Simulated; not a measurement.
Reactions of C$_{6}$H$_{12}$O, SMILES `CCCC(=O)CC`.

Computed with an electronic-structure code on PBE0-D4/def2-TZVP structures; ΔE is electronic, products minus reactants. CCSD(T)/CBS is the MP2 limit (def2-TZVPP, def2-QZVPP) plus CCSD(T) − MP2 in def2-TZVPP, frozen cores. This one scheme is used for every species. Functionals use def2-TZVPP. Elements past krypton have def2 core potentials. For In outer-core shells are correlated without core-valence functions, which leaves a few kJ/mol of doubt a bond. One conformer a species, not always the lowest.

| reaction | CCSD(T)/CBS(def2) (kJ/mol) |
| --- | --- |
| `CCCC(=O)CC` + `[SH][InH2]` → `C[S][InH2]` + `CCC(=O)CC` | 16 |
| `CCCC(=O)CC` → `CCCCC(C)=O` | -4 |
| `CCCC(=O)CC` → `CCC(=O)C(C)C` | -6 |
| `CCCC(=O)CC` + H₂ → `CCCC(C)=O` + CH₄ | ? |
| `CCCC(=O)CC` + H₂S → `CCC(=O)S` + `CCC` | ? |
| `CCCC(=O)CC` + `CCO` → `CCCOCC` + `CCC=O` | ? |
| `CCCC(=O)CC` + `O[SiH](F)O[SiH2]F` → `CO[SiH](F)O[SiH2]F` + `CCCC(C)=O` | 57 |
| `CCCC(=O)CC` + H₂O → `CCCC(=O)O` + `CC` | -39 |
| `CCCC(=O)CC` + `CNC` → `CCC(=O)N(C)C` + `CCC` | -57 |
| `CCCC(=O)CC` + H–F → `CCF` + `CCC(C)=O` | 39 |

(1) Fill in the missing values. (Best estimate.)

Largest T1 diagnostic: 0.014, for `[SH][InH2]`.

Answers

(1) Computed: `CCCC(=O)CC` + H₂ → `CCCC(C)=O` + CH₄: -67.4 kJ/mol; `CCCC(=O)CC` + H₂S → `CCC(=O)S` + `CCC`: -14.1 kJ/mol; `CCCC(=O)CC` + `CCO` → `CCCOCC` + `CCC=O`: +61.1 kJ/mol.

Wall-clock times of runs on species here: PBE0-D4/def2-TZVP vibrational analysis (16 runs), 0.15 s to 3.7 min each. They ran on 2 to 4 threads of various AMD EPYC, Arm Neoverse and Intel Xeon processors (where recorded), plus one NVIDIA H100 GPU for one of the runs. Some shared hosts and GPUs; development build.
